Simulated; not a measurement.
All-electron atom: Pa in [Rn] 5f1.5 6d1 7s2 7p0.5 (fractional occupations, a model configuration). Method: scalar-relativistic Kohn-Sham, PBE, spin-polarised, spherical densities, point nucleus; open shells are filled with parallel spins first (spin-orbit coupling, left out, can overturn this in heavy ions); computed with a radial shooting solver on a logarithmic mesh with Libxc functionals.

Normalised radial functions P(r) = r R(r), r in bohr:

```
   r/bohr * 5f up, o 7s down, + 6d down (the largest magnitude, 0.858, reaches the edge; | marks zero, & curves that meet)
 0.001256                             &o
 0.001485                             &o
 0.001757                             &o
 0.002062                             &o
 0.002439                             &o
 0.002885                             &o
 0.003413                             &o
 0.004005                             &o
 0.004738                             &o
 0.005604                             &o
 0.006577                             &o
  0.00778                             &o
 0.009203                             &o
   0.0108                             &o
  0.01278                             &o
  0.01511                             &
  0.01774                             &
  0.02098                            o*+
  0.02482                            o*+
  0.02912                           o *+
  0.03445                           o *+
  0.04075                           o * +
  0.04782                           o |*+
  0.05657                            o|* +
  0.06692                             o * +
  0.07853                             |o *+
   0.0929                             | o &
   0.1099                             |  & *
     0.13                             | &    *
   0.1526                             +o       *
   0.1805                           +o|          *
   0.2135                         +o  |            *
   0.2505                        +o   |            *
   0.2963                        + o  |           *
   0.3506                         +  o|       *
   0.4114                            +|  &
   0.4866                          *  |  + o
   0.5757                  *          |     o+
   0.6756            *                |  o     +
   0.7991      *                     o|       +
   0.9453   *                   o     |    +
    1.109  *                 o        +
    1.312   *                 o+      |
    1.552      *         +       o    |
    1.822         *  +                |o
    2.155          +   *              |       o
    2.549          +      *           |             o
    2.992           +         *       |                o
    3.539              +         *    |                 o
    4.186                 +        *  |                o
    4.952                    +      * |            o
    5.811                       +    *|         o
    6.874                         +  *|     o
    8.132                           + *  o
    9.543                            +* o
    11.29                             &o
    13.35                             &
    15.67                             &
    18.54                             &
```

5f up: eigenvalue -5.281 eV, 1 radial node at r = 0.449 bohr, <r> = 1.52 bohr, 90 % of the charge inside 2.48 bohr. 7s down: eigenvalue -4.543 eV, 6 radial nodes at r = 0.0157, 0.0643, 0.165, 0.362, 0.773, 1.78 bohr, <r> = 4.01 bohr, 90 % of the charge inside 5.85 bohr. 6d down (empty): eigenvalue -3.056 eV, 3 radial nodes at r = 0.157, 0.422, 1.10 bohr, <r> = 3.13 bohr, 90 % of the charge inside 4.89 bohr.

The calculation behind this took 0.49 s of wall time on one thread (processor not recorded).
